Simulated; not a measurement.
The helium ion He+, configuration 2s1 (not the ground configuration).

Calculated with a radial shooting solver on a logarithmic mesh with Libxc functionals: Dirac Kohn-Sham, PW91, spin-unpolarised, spherical densities, point nucleus.

Energy parts (hartree):
part                    energy
total                 -0.49680
kinetic                0.48851
electron-nucleus      -0.98879
Hartree                0.15109
exchange-correlation  -0.14762

Orbitals (lengths in bohr, moments of r in powers of bohr):
orbital,occ.,eigenvalue (hartree),<r^4>
2s1/2,1,-0.38845,177.7

The highest occupied level is 2s1/2 at -10.570 eV. Summed over all electrons, <r^2> = 10.39 bohr^2, which gives a Langevin (diamagnetic) susceptibility term of -8.23 x 10^-6 cm^3/mol. The density falls to 0.001 e/bohr^3 at r = 3.94 bohr.

Run time: the calculation behind this needed 0.04 s on one thread (processor not recorded).
